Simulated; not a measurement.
All-electron atom: W2+ in [Xe] 4f14 5d4. Calculated with a radial shooting solver on a logarithmic mesh with Libxc functionals: Dirac Kohn-Sham, SOGGA, spin-unpolarised, spherical densities, point nucleus; open shells are shared between the two j in proportion to 2j + 1.

Radial electron density D(r) = 4 pi r^2 rho(r):

```
   r/bohr * D(r) (the largest magnitude, 132, reaches the edge; | marks zero)
 0.003145 |               *
 0.004262 |                      *
 0.005822 |                              *
 0.007891 |                                     *
  0.01069 |                                          *
  0.01461 |                                          *
   0.0198 |                                       *
  0.02705 |                                      *
  0.03666 |                                             *
  0.04968 |                                                      *
  0.06788 |                                                     *
  0.09199 |                                            *
   0.1247 |                                              *
   0.1703 |                                                  *
   0.2308 |                                  *
   0.3153 |                          *
   0.4274 |                               *
   0.5792 |                     *
   0.7913 |         *
    1.072 |      *
    1.465 |   *
    1.986 |*
    2.691 *
    3.676 *
    4.982 *
    6.753 *
```

D(r) has 4 maxima, at r = 0.0125, 0.0565, 0.157, 0.417 bohr, and minima at 0.0244, 0.102, 0.296 bohr, inside which lie 2.02, 11.14, 29.93 electrons.

Run time: the calculation behind this took 0.21 s (wall time) on one thread (processor not recorded).
